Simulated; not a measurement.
Reactions of C3H4Se2, SMILES `C=CC(=[Se])[SeH]`.

Program: an electronic-structure code. Geometries: PBE0-D4/def2-TZVP. ΔE: electronic, gas phase. CCSD(T)/CBS adds triple-zeta CCSD(T) − MP2 to the extrapolated MP2 energy (def2 sets, frozen cores). Double bonds are as drawn, so ΔE can hold a change between cis and trans. Functionals use def2-TZVPP. For Ga, Se outer-core shells are correlated without core-valence functions, which leaves a few kJ/mol of doubt a bond. Scalar relativity is left out up to krypton. One conformer a species, not always the lowest.

```json
{"reaction": "`C=CC(=[Se])[SeH]` + `O[SiH2]F` → `O[SiH](F)[SeH]` + `C=CC=[Se]`", "ωB97X-V (eV)": "-0.91", "PBE-D4 (eV)": "-0.79", "ωB97M-V (eV)": "-0.93", "HF/CBS(def2) (eV)": "-1.04"}
{"reaction": "`C=CC(=[Se])[SeH]` + `C[SiH2]N` → `C[SiH](N)[SeH]` + `C=CC=[Se]`", "ωB97X-V (eV)": "-0.96", "PBE-D4 (eV)": "-0.82", "ωB97M-V (eV)": "-0.97", "HF/CBS(def2) (eV)": "-1.11"}
{"reaction": "`C=CC(=[Se])[SeH]` + `OPO` → `OP(O)[SeH]` + `C=CC=[Se]`", "ωB97X-V (eV)": "-0.46", "PBE-D4 (eV)": "-0.46", "ωB97M-V (eV)": "-0.50", "HF/CBS(def2) (eV)": "-0.55"}
{"reaction": "`C=CC(=[Se])[SeH]` + `[OH][GaH2]` → `[OH][GaH][SeH]` + `C=CC=[Se]`", "ωB97X-V (eV)": "-1.31", "PBE-D4 (eV)": "-1.15", "ωB97M-V (eV)": "-1.31", "HF/CBS(def2) (eV)": "-1.57"}
{"reaction": "`C=CC(=[Se])[SeH]` + H₂Se → `[SeH][SeH]` + `C=CC=[Se]`", "ωB97X-V (eV)": "-0.21", "PBE-D4 (eV)": "-0.11", "ωB97M-V (eV)": "-0.21", "HF/CBS(def2) (eV)": "-0.44"}
{"reaction": "`C=CC(=[Se])[SeH]` + `O/C=C\\Cl` → `O/C=C(/Cl)[SeH]` + `C=CC=[Se]`", "ωB97X-V (eV)": "0.48", "PBE-D4 (eV)": "0.61", "ωB97M-V (eV)": "0.49", "HF/CBS(def2) (eV)": "0.41"}
```

Q: Give the CCSD(T)/CBS values in the same order. (Best estimate.)

A: The calculation gave: -0.90, -0.97, -0.47, -1.33, -0.16, 0.50 eV.

Largest T1 diagnostic: 0.018, for `C=CC=[Se]`.

Wall times of runs on species here (3 to 11 atoms): PBE-D4/def2-TZVPP single point (14 runs), 0.8 to 3.2 s each; B97M-V/def2-TZVPP single point (13 runs), 2.3 to 11 s each; PBE0-D4/def2-TZVP relaxation (14 runs), 3.7 to 93 s each; PBE0-D4/def2-TZVP vibrational analysis (13 runs), 4.5 s to 3.8 min each. They ran on 2 to 4 threads of various AMD EPYC, Arm Neoverse and Intel Xeon processors (where recorded). Some hosts were shared, so the times are rough. The program was a development build.
